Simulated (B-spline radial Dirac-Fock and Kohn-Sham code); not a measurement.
The computed values come from a radial finite-basis atomic code: Dirac-Fock ΔSCF + Breit + QED. Free neutral atoms.

Problem. Order these X-ray lines by photon energy, lowest first.
A. Hg Lγ4
B. Pa Lβ15
C. At Lβ7
D. Dy Lγ2
E. Bk Lβ5
F. No Lℓ

Solution. D (8712.8 eV), C (14008.0 eV), F (14166.3 eV), A (14783.5 eV), B (15978.8 eV), E (19310.9 eV).
